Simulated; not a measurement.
One change: `C/C(F)=[CH]\[ZnH]` becomes `C/C(F)=C\F`.

PBE0-D4/def2-TZVP geometries, multiplicity 1.

Scalar relativity is left out up to krypton.

```csv
property,`C/C(F)=[CH]\[ZnH]`
LUMO energy (B3LYP/def2-TZVPP) / eV,-1.04
LUMO energy (PBE/def2-TZVPP) / eV,-1.56
HOMO energy (ωB97M-V/def2-TZVPP) / eV,-9.44
size of the dipole moment (B3LYP/def2-TZVPP) / D,1.06
HOMO energy (B3LYP/def2-TZVPP) / eV,-7.02
LUMO energy (ωB97M-V/def2-TZVPP) / eV,0.72
```

Task: What does the change do to each property? (Estimate.)

Result: the program gave:
```csv
property,`C/C(F)=C\F`,shift
LUMO energy (B3LYP/def2-TZVPP) / eV,0.27,1.31
LUMO energy (PBE/def2-TZVPP) / eV,-0.45,1.11
HOMO energy (ωB97M-V/def2-TZVPP) / eV,-9.40,0.04
size of the dipole moment (B3LYP/def2-TZVPP) / D,0.70,-0.36
HOMO energy (B3LYP/def2-TZVPP) / eV,-6.94,0.08
LUMO energy (ωB97M-V/def2-TZVPP) / eV,2.71,1.99
```

With PBE0 the HOMO rises by 0.10 eV and the LUMO rises by 1.34 eV, so the gap widens by about 1.24 eV. PBE moves the HOMO by 0.27 eV and ωB97M-V by 0.04 eV. Dipoles are sizes alone; their direction can turn.

B3LYP here is the variant with VWN-RPA as its local correlation; programs differ in this.

Positive LUMOs are unbound, so they and the gaps depend on the basis.

Wall times of runs on species here (9 to 10 atoms): PBE0-D4/def2-TZVPP single point (2 runs), 2.6 to 4.1 s each on 2 to 4 threads; PBE0-D4/def2-TZVP vibrational analysis, 1.8 min on 2 threads. The processor was Arm Neoverse V1 (where recorded). Some hosts were shared with other jobs. The program was a development build.
